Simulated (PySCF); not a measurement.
## NMR parameters of (HGe)4O6 adamantane

(HGe)4O6 adamantane, Ge4H4O6, point group Td.

Cartesian coordinates in Å; atom numbers follow the order of the lines, from 1:
```xyz
14

Ge    1.038    1.486   -0.377
H     1.887    2.706   -0.684
O    -0.536    1.503   -1.207
Ge   -1.613    0.118   -0.908
H    -2.931    0.222   -1.653
O    -0.669   -1.324   -1.350
Ge    0.897   -1.536   -0.531
H     1.631   -2.790   -0.967
O     1.812   -0.044   -0.853
O     0.536   -1.510    1.212
Ge   -0.327   -0.081    1.829
H    -0.595   -0.145    3.321
O     0.665    1.319    1.355
O    -1.814    0.034    0.858
```

GIAO calculations in PySCF 2.14.0 with density-fitted response routines on the PBE0-D3(BJ)/def2-SVP structure: isolated species, non-relativistic, equivalent atoms averaged; basis pcSseg-1 (pcSseg-2 on Ge).

Question: Give the isotropic shieldings (ppm) with B3LYP, PBE, PBE0.

Answer: 
| atoms | environment | B3LYP | PBE | PBE0 |
| --- | --- | --- | --- | --- |
| Ge1/Ge4/Ge7/Ge11 | germanium bonded to 3 O, H | 1303 | 1266 | 1336 |
| O3/O6/O9/O10/O13/O14 | oxygen bonded to 2 Ge | 162.9 | 139.5 | 172.9 |
| H2/H5/H8/H12 | hydrogen on a germanium bonded to 3 O | 25.45 | 24.97 | 25.35 |
| HOMO–LUMO gap (eV) | – | 8.09 | 5.95 | 8.72 |

Question: And the chemical shifts, against references computed in the same way?

Answer: 
```tsv
atoms	nucleus, reference	B3LYP	PBE	PBE0
O3/O6/O9/O10/O13/O14	¹⁷O, H2O	171.2	195.1	161.6
H2/H5/H8/H12	¹H, TMS	5.94	6.23	5.92
```

Question: Which part of the shielding of Ge1/Ge4/Ge7/Ge11 depends on the functional?

Answer: Diamagnetic: B3LYP 2761, PBE 2763, PBE0 2762 ppm; paramagnetic: B3LYP -1459, PBE -1497, PBE0 -1426 ppm. The diamagnetic part, set mainly by inner electrons, hardly moves; the paramagnetic part goes with low-lying magnetically allowed excitations and carries the spread.

Question: What couplings does PBE/pcJ-1 (pcSseg-1 on Ge) (without the spin–dipole term) give?

Answer: ²J(H2,O3) = -17.1 Hz (averaged over equivalent pairs; isotopes ¹H, ¹⁷O).

Relativistic effects, spin–orbit coupling among them, are left out; they matter for Ge and for the light atoms bonded to it. Experimental scales use liquid or dissolved standards, which lie at an offset from isolated H2O (liquid H2O: subtract about 36 ppm).

Wall-clock times with 14 atoms in the input: PBE/pcJ-1 Ge:pcSseg-1 indirect spin-spin coupling, 37 s; B3LYP/pcSseg-1 Ge:pcSseg-2 NMR shielding, 48 s; PBE/pcSseg-1 Ge:pcSseg-2 NMR shielding, 57 s; PBE0/pcSseg-1 Ge:pcSseg-2 NMR shielding, 60 s. They ran on 2 threads of AMD EPYC 9R45. This isn't a like-for-like benchmark. The hosts were shared, so the times are rough.
